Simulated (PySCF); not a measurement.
# C₆ coefficients of unlike pairs at CAM-B3LYP

Calculated with PySCF 2.14 from the dipole response of each species, C₆(A,B) = (3/π) ∫ α_A(iu) α_B(iu) du, in atomic units, from isotropic polarisabilities. For ions this is the dispersion term alone; charge-induced terms of lower order in 1/R come first.

```csv
species,configuration,basis,relativity,α (bohr³),C₆ (like pair)
Bi⁺,[Xe] 4f14 5d10 6s2 6p2 (3P),aug-cc-pVQZ-PP with ECP60MDF (7s7p5d3f2g),core potential,26.88,245.8
At³⁺,[Xe] 4f14 5d10 6s2 6p2 (3P),def2-QZVPPD with the def2 core potential (60 electrons) (8s7p5d4f1g),core potential,11.15,77.11
At,[Xe] 4f14 5d10 6s2 6p5 (2P),def2-QZVPPD with the def2 core potential (60 electrons) (8s7p5d4f1g),core potential,39.58,485.9
```

**Question.** Estimate C₆ for At³⁺ with Bi⁺.

**Answer.** The integral gives 133.4. The combination rule 2 C_A C_B / (C_A α_B/α_A + C_B α_A/α_B) gives 131.7 and the geometric mean 137.7.

No spin-orbit coupling is included, so Bi⁺, At³⁺, close to jj coupling, stand for model states.

The other pairs:

```csv
pair,C₆
"At, At³⁺",184.9
"At, Bi⁺",345.1
```
